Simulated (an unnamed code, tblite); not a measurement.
Spin states of MoO octamethylporphyrin (C28H28MoN4O), formally d², each relaxed with PBE-D4/def2-SVP in the unnamed code. Electronic energies in the gas phase.

In the def2 sets Mo takes a core potential; there is no spin–orbit coupling. The xTB rows come from tblite. B3LYP takes the VWN-RPA correlation. Single mean-field runs in def2-SVP are fitted with def2-universal-jkfit.

Singlet geometry:

Cartesian coordinates in Å:
```
C -4.115 3.666 1.291
C -2.724 3.180 1.037
C -1.552 3.914 0.966
C -1.359 5.389 1.115
C -0.484 2.964 0.706
C 0.868 3.289 0.605
C 1.908 2.390 0.329
N 1.756 1.031 0.114
C 3.019 0.550 -0.186
C 3.321 -0.772 -0.544
C 2.406 -1.817 -0.655
N 1.059 -1.714 -0.352
C 0.518 -2.971 -0.569
C -0.842 -3.290 -0.502
C -1.901 -2.414 -0.228
N -1.743 -1.085 0.117
C -3.015 -0.572 0.289
C -3.288 0.756 0.643
C -2.361 1.794 0.787
N -0.991 1.680 0.611
C -4.006 -1.600 0.053
C -5.485 -1.403 0.160
C -3.307 -2.757 -0.271
C -3.846 -4.116 -0.588
C 1.555 -3.901 -0.986
C 1.330 -5.347 -1.293
C 2.731 -3.174 -1.059
C 4.096 -3.638 -1.457
C 3.995 1.620 -0.137
C 5.454 1.461 -0.425
C 3.298 2.775 0.184
C 3.818 4.169 0.333
H -4.144 4.762 1.441
H -4.795 3.429 0.444
H -4.554 3.193 2.195
H -0.647 5.629 1.933
H -0.947 5.843 0.189
H -2.312 5.905 1.343
H 1.144 4.343 0.746
H 4.373 -1.000 -0.765
H -1.114 -4.327 -0.747
H -4.346 1.022 0.775
H -6.036 -2.351 0.008
H -5.776 -1.008 1.157
H -5.860 -0.677 -0.593
H -4.952 -4.132 -0.569
H -3.526 -4.461 -1.595
H -3.491 -4.878 0.139
H 2.274 -5.859 -1.565
H 0.623 -5.483 -2.139
H 0.898 -5.887 -0.424
H 4.494 -3.050 -2.312
H 4.825 -3.528 -0.626
H 4.095 -4.703 -1.759
H 5.634 1.127 -1.470
H 5.923 0.703 0.238
H 6.004 2.411 -0.283
H 3.609 4.579 1.344
H 4.913 4.215 0.176
H 3.350 4.863 -0.397
Mo 0.065 -0.162 0.701
O 0.161 -0.574 2.325
```

Triplet geometry:

```xyz
62

C    -0.550   -1.757   -5.363
C    -0.878   -1.628   -3.911
C    -2.002   -2.060   -3.235
C    -3.200   -2.776   -3.770
C    -1.838   -1.669   -1.844
C    -2.779   -1.868   -0.847
C    -2.694   -1.411    0.483
N    -1.619   -0.700    1.014
C    -1.949   -0.438    2.343
C    -1.138    0.273    3.250
C     0.093    0.845    2.973
N     0.762    0.756    1.752
C     1.912    1.535    1.884
C     2.830    1.777    0.874
C     2.734    1.339   -0.461
N     1.697    0.560   -0.973
C     1.986    0.371   -2.323
C     1.184   -0.354   -3.226
C    -0.022   -0.973   -2.935
N    -0.610   -1.028   -1.672
C     3.208    1.036   -2.665
C     3.821    1.051   -4.029
C     3.678    1.645   -1.494
C     4.916    2.464   -1.307
C     1.986    2.089    3.226
C     3.093    2.967    3.713
C     0.859    1.662    3.901
C     0.437    1.958    5.303
C    -3.238   -0.983    2.649
C    -3.913   -0.886    3.980
C    -3.706   -1.594    1.479
C    -5.002   -2.310    1.261
H    -1.342   -2.298   -5.915
H    -0.427   -0.762   -5.843
H     0.403   -2.306   -5.519
H    -3.362   -3.743   -3.249
H    -4.128   -2.180   -3.633
H    -3.099   -2.991   -4.851
H    -3.698   -2.402   -1.125
H    -1.540    0.415    4.262
H     3.699    2.400    1.125
H     1.534   -0.401   -4.266
H     4.780    1.603   -4.037
H     4.028    0.025   -4.400
H     3.156    1.534   -4.777
H     5.482    2.566   -2.253
H     4.682    3.490   -0.950
H     5.601    2.012   -0.559
H     2.948    3.261    4.770
H     3.167    3.900    3.114
H     4.078    2.460    3.638
H    -0.542    2.482    5.334
H     0.321    1.028    5.899
H     1.174    2.598    5.826
H    -4.109    0.169    4.269
H    -3.296   -1.330    4.790
H    -4.886   -1.414    3.981
H    -4.844   -3.361    0.939
H    -5.611   -2.337    2.185
H    -5.616   -1.822    0.475
Mo    0.297   -0.531    0.158
O     1.092   -1.959    0.582
```

Run but left out: HF/STO-3G (triplet: ⟨S²⟩ 5.04, where a pure state has 2.00).

Only these spin states were relaxed.

| level | triplet − singlet (kJ/mol) | lowest of these | remarks |
| --- | --- | --- | --- |
| r2SCAN-D4/def2-SVP | 22.1 | singlet | restricted, untested (singlet) |
| B97M-V/def2-SVP | 38.1 | singlet | restricted, untested (singlet) |
| PBE0-D4/def2-SVP | 43.2 | singlet | – |
| BHLYP-D4/def2-SVP | 71.6 | singlet | – |

(1) Estimate the rows for GFN1-xTB, GFN2-xTB, PBE-D4/def2-SVP, B3LYP-D4/def2-SVP.

(2) How do the metal–ligand distances follow the spin state?

## Answers

(1) 
| level | triplet − singlet (kJ/mol) | lowest of these | remarks |
| --- | --- | --- | --- |
| GFN1-xTB | 26.6 | singlet | – |
| GFN2-xTB | 22.1 | singlet | – |
| PBE-D4/def2-SVP | 31.5 | singlet | restricted, untested (singlet) |
| B3LYP-D4/def2-SVP | 49.5 | singlet | – |

The xTB methods have no spin-polarisation term.

(2) 
| state | donor atoms | mean metal–ligand distance (Å) | range (Å) | Mulliken spin on the metal (PBE0) |
| --- | --- | --- | --- | --- |
| singlet | 5 | 2.038 | 1.68–2.15 | 0 |
| triplet | 5 | 2.020 | 1.69–2.11 | 1.29 |

⟨S²⟩ at PBE0-D4/def2-SVP: singlet 0.00 (pure 0.00), triplet 2.02 (pure 2.00).

Run times (inputs of 62 atoms), wall time, on AMD EPYC 7R13 plus one NVIDIA H100 GPU: PBE0-D4/def2-SVP single point in the unnamed code (2 runs), 4.3 to 8.6 s each on one NVIDIA H100 GPU, with 2 threads; PBE-D4/def2-SVP single point in the unnamed code (2 runs), 7.5 to 8.5 s each on one NVIDIA H100 GPU, with 2 threads; BHLYP-D4/def2-SVP single point in the unnamed code (2 runs), 6 to 18 s each on one NVIDIA H100 GPU, with 2 threads; B97M-V/def2-SVP single point in the unnamed code (2 runs), 11 to 19 s each on one NVIDIA H100 GPU, with 2 threads; PBE-D4/def2-SVP relaxation in the unnamed code (2 runs), 52 to 95 s each on one NVIDIA H100 GPU, with 2 threads. The hosts and some GPUs were shared with other jobs. The unnamed code was a development build.
